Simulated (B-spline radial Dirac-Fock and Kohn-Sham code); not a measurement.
Model: relativistic Hartree-Fock (Dirac-Fock) wave functions, averaged over the configuration. Program: a radial finite-basis atomic code.

Q: This computed X-ray form factor belongs to an atom or ion in its tabulated ground configuration. Which?

| sin θ/λ (Å⁻¹) | f₀ |
| --- | --- |
| 0.1 | 16.984 |
| 0.2 | 16.935 |
| 0.3 | 16.854 |
| 0.35 | 16.802 |
| 0.8 | 16.009 |
| 1.1 | 15.205 |
| 1.8 | 12.857 |
| 3.5 | 7.867 |
| 6 | 5.019 |

A: Rn⁶⁹⁺, with 17 electrons in [Ne] 3s2 3p5. f₀ tends to the number of electrons as s goes to zero, which the first rows give only roughly, and the rate of fall reflects the nuclear charge, 86.

Q: This computed X-ray form factor belongs to an atom or ion in its tabulated ground configuration. Which?

```tsv
sin θ/λ (Å⁻¹)	f₀
0.07	38.904
0.18	38.371
0.22	38.068
0.42	35.786
0.98	26.157
1.51	18.789
2.87	9.906
3.56	7.263
6.78	3.621
```

A: Ir³⁸⁺, with 39 electrons in [Kr] 4d3. f₀ tends to the number of electrons as s goes to zero, which the first rows give only roughly, and the rate of fall reflects the nuclear charge, 77.
